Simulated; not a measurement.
Values are calculated unless marked as measured or tabulated.
Question: All-electron atom: the astatine ion At2+ in [Hg] 6p3. Level of theory: Dirac Kohn-Sham, PBE, spin-unpolarised, spherical densities, finite nucleus; open shells fill j = l - 1/2 first; Fermi nuclear charge, rms radius 5.5391 fm (a radial shooting solver on a logarithmic mesh with Libxc functionals). Some entries of the table are withheld. Estimate them.

orbital,occ.,eigenvalue (hartree),<1/r> (bohr^-1)
1s1/2,2,-3516.529,107.1
2s1/2,2,-637.5089,26.67
2p1/2,2,-613.4267,(1)
2p3/2,4,-517.8895,(2)
3s1/2,2,-156.0307,9.767
3p1/2,2,-145.0461,(3)
3p3/2,4,-123.5096,(4)
3d3/2,4,(5),(6)
3d5/2,6,(7),(8)
4s1/2,2,-37.25655,4.162
4p1/2,2,-32.42201,4.054
4p3/2,4,-27.04390,3.526
4d3/2,4,-19.17838,3.334
4d5/2,6,-18.17530,3.218
4f5/2,6,(9),(10)
4f7/2,8,(11),(12)
5s1/2,2,-7.49365,1.769
5p1/2,2,-5.76471,1.652
5p3/2,4,-4.66932,1.458
5d3/2,4,-2.20518,1.199
5d5/2,6,-2.06077,1.156
6s1/2,2,-1.34274,0.6859
6p1/2,2,-0.93191,0.5856
6p3/2,1,-0.79528,0.5184

Answer: 
(1) 2p1/2 <1/r> (bohr^-1): 26.64
(2) 2p3/2 <1/r> (bohr^-1): 20.80
(3) 3p1/2 <1/r> (bohr^-1): 9.680
(4) 3p3/2 <1/r> (bohr^-1): 8.149
(5) 3d3/2 eigenvalue (hartree): -105.5064
(6) 3d3/2 <1/r> (bohr^-1): 8.051
(7) 3d5/2 eigenvalue (hartree): -100.9770
(8) 3d5/2 <1/r> (bohr^-1): 7.719
(9) 4f5/2 eigenvalue (hartree): -7.92679
(10) 4f5/2 <1/r> (bohr^-1): 2.906
(11) 4f7/2 eigenvalue (hartree): -7.68812
(12) 4f7/2 <1/r> (bohr^-1): 2.862

The calculation behind this took 0.13 s of wall time on one thread (processor not recorded).
